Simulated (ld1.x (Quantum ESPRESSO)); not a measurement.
# lanthanum: what ld1.x (Quantum ESPRESSO) 7.5 does with a changed input

Command:

```bash
ld1.x < La.in > La.out
```

Input:

```
&input
   title='La', zed=57., rel=2, dft='BLYP', iswitch=3,
   config='[Xe] 4f0 5d1 6s0.5 6p0', rel_dist='average',
   nld=7, rlderiv=4.00, eminld=-6.0, emaxld=5.0, deld=0.02
 /
 &inputp
   pseudotype=4, tm=.true., lloc=1,
   nlcc=.true., new_core_ps=.true., rcore=1.15,
   file_pseudopw='La.UPF', file_wfcaegen='ae.wfc', file_wfcncgen='nc.wfc', file_beta='beta', file_chi='chi'
 /
4
5S  1  0   2.00   0.00  1.60  1.60  0.0
5D  3  2   1.00   0.00  3.70  3.70  0.0
4F  4  3   0.00   0.00  1.80  1.80  0.0
5P  2  1   6.00   0.00  1.85  1.85  0.0
 &test
   configts(1)='4f0 5s2 5p6 5d1 6s0.5 6p0'
 /
```

This is an input that runs to its end, with one change: pseudotype changed from 2 to 4. The unchanged file is no sound one. A Bessel basis up to 400 Ry misses an occupied level by 0.39 Ry, so cutoffs and ghosts were not judged. The potential misses its own reference levels by up to 1.7 eV, so it is not fit for use. ld1.x takes every shell without a wave as core, so the model core holds the 6s electrons as well and exchange and correlation see them twice. This cancels in the reference configuration, but the file is broken for other ones, and its errors say nothing about a proper core correction.

How does the run end?

The program refuses the input: "ld1_readin: specify correct pseudotype".

```
Program LD1 v.7.5

 %%%%%%%%%%%%%%%%%%%%%%%%%%%%%%%%%%%%%%%%%%%%%%%%%%%%%%%%%%%%%%%%%%%%%%%%%%%%%%
     Error in routine ld1_readin (1):
     specify correct pseudotype
 %%%%%%%%%%%%%%%%%%%%%%%%%%%%%%%%%%%%%%%%%%%%%%%%%%%%%%%%%%%%%%%%%%%%%%%%%%%%%%

     stopping ...
```
